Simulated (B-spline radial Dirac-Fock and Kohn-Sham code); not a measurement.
# Auger decay of the M3 hole in Fm³⁺

System: the Fm³⁺ ion, configuration [Rn] 5f11, inside a Watson sphere of charge -3 and radius 2.4 Å (a model of the Madelung potential; inside it an electron's potential energy is raised by 18.0 eV).

Model: one-electron (LDA, Dirac) transition rates at Dirac-Fock energies. Program: a B-spline atomic structure program. Kinetic energies are configuration averages from the vacuum level; the two-hole energies are estimated from single-hole states.

```
transition  kinetic energy (eV)  width (meV)  share (%)
   M3-M5N6                    –         2950       24.9
   M3-M5N7                    –         3590       30.3
   M3-M4O3                337.7          150        1.3
   M3-M5O1                415.7          349        2.9
   M3-M5O2                499.9          385        3.2
   M3-M5O3                598.2          348        2.9
   M3-M5O4                723.8          120        1.0
   M3-M5O5                739.1          182        1.5
   M3-M5O6                878.6          172        1.4
   M3-M5O7                881.0          193        1.6
   M3-N3N3               2587.6          144        1.2
   M3-N3N4               2900.2          219        1.8
   M3-N3N5               2970.5          280        2.4
   M3-N3N6                    –          220        1.9
   M3-N3N7                    –          250        2.1
   M3-N6N7                    –          268        2.3
```

A dash stands for an energy that rests on an unreliable hole state.

Coster-Kronig rates are the weakest part of this model and often come out 1.5 to 2.5 times too large. The listed channels hold 83 % of the non-radiative rate. Summed by principal shells, of 11.9 eV in all: MMN 55.6 %, MNN 18.5 %, MMO 17.8 %, MNO 5.3 %, MMP 1.9 %, MNP 0.4 %.

Values without a named source are computed, but for edge energies of neutral atoms, which are taken from tables.
